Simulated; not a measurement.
Question: Charge is removed step by step from the 6s down level of Yb, starting from [Xe] 4f14 6s(up 1, down 1). Method: scalar-relativistic Kohn-Sham, PBE, spin-polarised, spherical densities, point nucleus; computed with a radial shooting solver on a logarithmic mesh with Libxc functionals. At the starting occupation the eigenvalue is -3.920 eV. Estimate the energy to remove one whole electron from this level, the eigenvalue at the end, and how far E(n) bends from a straight line.

Answer: Delta-SCF 6.337 eV; final eigenvalue -8.720 eV; the deviation from the straight line is -0.617 eV at 0.5 electron removed, the largest on the grid computed. Slater's transition state (half an electron removed) gives 6.318 eV. Integrating minus the eigenvalue over the occupation (Janak's theorem) gives 6.339 eV. In this scalar-relativistic scheme the density is built from large components alone, so the theorem holds only approximately. The mean slope of the eigenvalue, de/dn, is 4.80 eV per electron. Ionisation energy of Yb in the NIST Atomic Spectra Database: 6.254 eV (measured).

Run times: 9 timed runs behind this took 0.37 to 0.79 s of wall time each (median 0.39 s), on one thread (processor not recorded).
